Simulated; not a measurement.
Q: Species: Am IV. Configuration: [Xe] 4f14 5d10 5f6 6p6 7s2 (not the ground configuration). Method: scalar-relativistic Kohn-Sham, exchange-only LDA, spin-unpolarised, spherical densities, finite nucleus; Fermi nuclear charge, rms radius 5.9048 fm; computed with a radial shooting solver on a logarithmic mesh with Libxc functionals. Some entries of the table are withheld. Estimate them.

orbital  occ.  eigenvalue (eV)  <r^2> (bohr^2)  <1/r> (bohr^-1)
1s          2              (1)       0.0002392            129.8
2s          2        -23762.96        0.003558            30.64
2p          6        -19543.91        0.003232            25.16
3s          2        -6090.166         0.02279            11.27
3p          6        -4927.542         0.02473            9.734
3d         10        -3963.172         0.02064            8.999
4s          2        -1607.976          0.1045            4.930
4p          6        -1228.420          0.1229            4.302
4d         10        -862.2721             (2)            3.887
4f         14        -480.2073          0.1301            3.548
5s          2        -391.5661          0.4375            2.255
5p          6        -271.6739          0.5585            1.937
5d         10        -149.8022          0.7634            1.618
6s          0         -86.4024             (3)           0.9861
6p          6         -55.9173           2.941           0.7995
5f          6              (4)           1.648            1.110
6d          0         -27.4795           5.705              (5)
7s          2         -25.7961           9.708           0.4303

A: 
(1) 1s eigenvalue (eV): -125346.7
(2) 4d <r^2> (bohr^2): 0.1335
(3) 6s <r^2> (bohr^2): 2.010
(4) 5f eigenvalue (eV): -38.8024
(5) 6d <1/r> (bohr^-1): 0.5651

Run time: the run behind this took 0.16 s of wall time on one thread of Arm Neoverse V2. The host was shared with other jobs.
